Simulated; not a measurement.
The numbers below are computed, except where a source is named.
Coulomb parameter of the 5d shell of the mercury ion Hg3+ in the model configuration [Xe] 4f14 5d7.5 6p1.5, as a second difference U = [E(n + 1) + E(n - 1) - 2 E(n)] / (1)^2 with all orbitals relaxed. "Bare": the charge of the atom changes with n. "Screened": the 6p shell takes up the change at fixed total charge, which measures U(5d,5d) + U(6p,6p) - 2 U(5d,6p). Code: a radial shooting solver on a logarithmic mesh with Libxc functionals. Model: scalar-relativistic Kohn-Sham, PBE, spin-unpolarised, spherical densities, finite nucleus; Fermi nuclear charge, rms radius 5.4648 fm. Estimate both.

Answer. U(bare) = 14.426 eV, U(screened by 6p) = 2.647 eV, against the Slater integral F0(5d,5d) = 18.362 eV with frozen orbitals.

Timing: 5 timed runs behind this needed 0.2 s of wall time each, on one thread (processor not recorded).
